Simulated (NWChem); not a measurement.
System: BPH6; SMILES of its parts B.P

Input file for NWChem:

```
start job
memory heap 200 mb stack 900 mb global 1100 mb
geometry units angstroms noautoz
  B      0.000000     0.000000    -1.363729
  H      0.762684     0.907148    -1.654109
  H      0.404271    -1.114077    -1.654109
  H     -1.166955     0.206929    -1.654109
  P      0.000000     0.000000     0.557940
  H      1.230544    -0.218160     1.225484
  H     -0.804204    -0.956603     1.225484
  H     -0.426340     1.174762     1.225484
end
basis spherical
  * library aug-cc-pvdz
end
dft
  xc xpbe96 cpbe96
  iterations 150
  mulliken
end
task dft energy
```

Output (shortened):

```
             Northwest Computational Chemistry Package (NWChem) 7.3.0
             --------------------------------------------------------

 C3V symmetry detected

                             Geometry "geometry" -> ""
                             -------------------------

 Output coordinates in angstroms (scale by  1.889725989 to convert to a.u.)

  No.       Tag          Charge          X              Y              Z
 ---- ---------------- ---------- -------------- -------------- --------------
    1 B                    5.0000    -0.00000000    -0.00000000    -1.37390515
    2 H                    1.0000     0.83803446     0.83803446    -1.66428515
    3 H                    1.0000     0.30674190    -1.14477637    -1.66428515
    4 H                    1.0000    -1.14477637     0.30674190    -1.66428515
    5 P                   15.0000     0.00000000     0.00000000     0.54776385
    6 H                    1.0000     1.20714932    -0.32345469     1.21530785
    7 H                    1.0000    -0.88369463    -0.88369463     1.21530785
    8 H                    1.0000    -0.32345469     1.20714932     1.21530785

 Effective nuclear repulsion energy (a.u.)      59.1582683075

      Symmetry information
      --------------------

 Group name             C3v
 Group number             17
 Group order               6
 No. of unique centers     4

  pbe96 is a nonlocal functional; adding pw91lda local functional.

                                 NWChem DFT Module
                                 -----------------

 Summary of "ao basis" -> "ao basis" (spherical)
 ------------------------------------------------------------------------------
       Tag                 Description            Shells   Functions and Types
 ---------------- ------------------------------  ------  ---------------------
 B                        aug-cc-pvdz                9       23   4s3p2d
 H                        aug-cc-pvdz                5        9   3s2p
 P                        aug-cc-pvdz               11       27   5s4p2d

      Symmetry analysis of basis
      --------------------------

        a1         34
        a2          4
        e          66

  Rotation of axis

            General Information
            -------------------
          SCF calculation type: DFT
          Wavefunction type:  closed shell.
          No. of atoms     :     8
          No. of electrons :    26
           Alpha electrons :    13
            Beta electrons :    13
          Charge           :     0
          Spin multiplicity:     1
          Use of symmetry is: on ; symmetry adaption is: on
          Maximum number of iterations: 150
          AO basis - number of functions:   104
                     number of shells:    50
          Convergence on energy requested:  1.00D-06
          Convergence on density requested:  1.00D-05
          Convergence on gradient requested:  5.00D-04

              XC Information
              --------------
          PerdewBurkeErnzerhof Exchange Functional  1.000
            Perdew 1991 LDA Correlation Functional  1.000 local
           PerdewBurkeErnz. Correlation Functional  1.000 non-local

             Grid Information
             ----------------
          Grid used for XC integration:  medium
          Radial quadrature: Mura-Knowles
          Angular quadrature: Lebedev.
          Tag              B.-S. Rad. Rad. Pts. Rad. Cut. Ang. Pts.
          ---              ---------- --------- --------- ---------
          B                   0.85       49          14.0       434
          H                   0.35       45          15.0       434
          P                   1.00       88          13.0       590
          Grid pruning is: on
          Number of quadrature shells:   227
          Spatial weights used:  Erf1

      Superposition of Atomic Density Guess
      -------------------------------------

 Sum of atomic energies:        -368.18076448

      Non-variational initial energy
      ------------------------------

 Total energy =    -369.135504
 1-e energy   =    -623.589405
 2-e energy   =     195.295633
 HOMO         =      -0.387542
 LUMO         =       0.023535

      Symmetry analysis of molecular orbitals - initial
      -------------------------------------------------

  Numbering of irreducible representations:

     1 a1          2 a2          3 e

  Orbital symmetries:

     1 a1          2 a1          3 a1          4 a1          5 e
     6 e           7 a1          8 a1          9 e          10 e
    11 e          12 e          13 a1         14 a1         15 a1
    16 e          17 e          18 a1         19 e          20 e
    21 e          22 e          23 e

     ---------------------------------------------
      Total Density - Mulliken Population Analysis
     ---------------------------------------------

    Atom       Charge   Shell Charges
 -----------   ------   -------------------------------------------------------
    1 B    5     6.55   2.01  0.69  0.82 -0.06  1.70  1.24  0.03  0.05  0.08
    2 H    1     0.63   0.73 -0.12 -0.00  0.02  0.01
    3 H    1     0.63   0.73 -0.12 -0.00  0.02  0.01
    4 H    1     0.63   0.73 -0.12 -0.00  0.02  0.01
    5 P   15    15.61   2.00  2.03  0.82  0.58  0.08  6.00  1.69  2.19  0.06  0.12  0.05
    6 H    1     0.65   0.64 -0.01  0.00  0.02  0.01
    7 H    1     0.65   0.64 -0.01  0.00  0.02  0.01
    8 H    1     0.65   0.64 -0.01  0.00  0.02  0.01

   convergence    iter        energy       DeltaE   RMS-Dens  Diis-err
 ---------------- ----- ----------------- --------- --------- ---------
 d= 0,ls=0.0,diis     1   -369.5163673348 -4.29D+02  2.32D-02  2.72D-01
 d= 0,ls=0.0,diis     2   -369.5149381744  1.43D-03  7.83D-03  2.01D-01
 d= 0,ls=0.0,diis     3   -369.5538723290 -3.89D-02  3.20D-03  2.91D-02
 d= 0,ls=0.0,diis     4   -369.5593094549 -5.44D-03  1.39D-03  1.02D-03
 d= 0,ls=0.0,diis     5   -369.5594932451 -1.84D-04  2.16D-04  9.07D-05
  Resetting Diis
 d= 0,ls=0.0,diis     6   -369.5595074693 -1.42D-05  3.72D-05  7.37D-06
 d= 0,ls=0.0,diis     7   -369.5595089730 -1.50D-06  3.59D-06  1.20D-08
 d= 0,ls=0.0,diis     8   -369.5595089737 -6.15D-10  2.25D-06  1.03D-08

         Total DFT energy =     -369.559508973662
      One electron energy =     -625.304467964274
           Coulomb energy =      225.849177307275
    Exchange-Corr. energy =      -29.262486624136
 Nuclear repulsion energy =       59.158268307473

 Numeric. integr. density =       25.999977934120

                  Occupations of the irreducible representations
                  ----------------------------------------------

                     irrep           alpha         beta
                     --------     --------     --------
                     a1                7.0          7.0
                     a2                0.0          0.0
                     e                 6.0          6.0

                       DFT Final Molecular Orbital Analysis
                       ------------------------------------

 Vector   11  Occ=2.000000D+00  E=-2.858231D-01  Symmetry=a1
              MO Center= -3.9D-16,  3.6D-16, -7.2D-01, r^2= 2.8D+00
   Bfn.  Coefficient  Atom+Function         Bfn.  Coefficient  Atom+Function
  ----- ------------  ---------------      ----- ------------  ---------------
     3      0.929510  1 B  s                 61      0.351518  5 P  pz
     7     -0.321976  1 B  pz                54     -0.250274  5 P  s
    64      0.246926  5 P  pz                25     -0.213941  2 H  s
    34     -0.213941  3 H  s                 43     -0.213941  4 H  s
    53     -0.190317  5 P  s                 24      0.160751  2 H  s

 Vector   12  Occ=2.000000D+00  E=-2.654657D-01  Symmetry=e
              MO Center= -2.9D-01, -8.2D-03, -1.3D+00, r^2= 2.2D+00
   Bfn.  Coefficient  Atom+Function         Bfn.  Coefficient  Atom+Function
  ----- ------------  ---------------      ----- ------------  ---------------
     8      0.481407  1 B  px                 5      0.366987  1 B  px
    42     -0.361390  4 H  s                 43      0.284538  4 H  s
    33      0.226400  3 H  s                  9     -0.207412  1 B  py
    34     -0.178255  3 H  s                  6     -0.158114  1 B  py
    24      0.134990  2 H  s                 78     -0.113751  6 H  s

 Vector   13  Occ=2.000000D+00  E=-2.654657D-01  Symmetry=e
              MO Center=  2.9D-01,  8.2D-03, -1.3D+00, r^2= 2.2D+00
   Bfn.  Coefficient  Atom+Function         Bfn.  Coefficient  Atom+Function
  ----- ------------  ---------------      ----- ------------  ---------------
     9      0.481407  1 B  py                 6      0.366987  1 B  py
    24      0.339361  2 H  s                 33     -0.286585  3 H  s
    25     -0.267194  2 H  s                 34      0.225641  3 H  s
     8      0.207412  1 B  px                 5      0.158114  1 B  px
    87      0.106817  7 H  s                 19      0.103393  1 B  d -2

 Vector   14  Occ=0.000000D+00  E=-3.903922D-02  Symmetry=a1
              MO Center= -1.6D-14,  8.9D-15,  1.4D+00, r^2= 8.9D+00
   Bfn.  Coefficient  Atom+Function         Bfn.  Coefficient  Atom+Function
  ----- ------------  ---------------      ----- ------------  ---------------
    54      0.715970  5 P  s                 55      0.686202  5 P  s
     4      0.661475  1 B  s                 80     -0.587562  6 H  s
    89     -0.587562  7 H  s                 98     -0.587562  8 H  s
    79     -0.349455  6 H  s                 88     -0.349455  7 H  s
    97     -0.349455  8 H  s                 64      0.344876  5 P  pz

[...]
```

Level: PBE/aug-cc-pVDZ. All runs use the structure optimised with PBE0/def2-SVP.
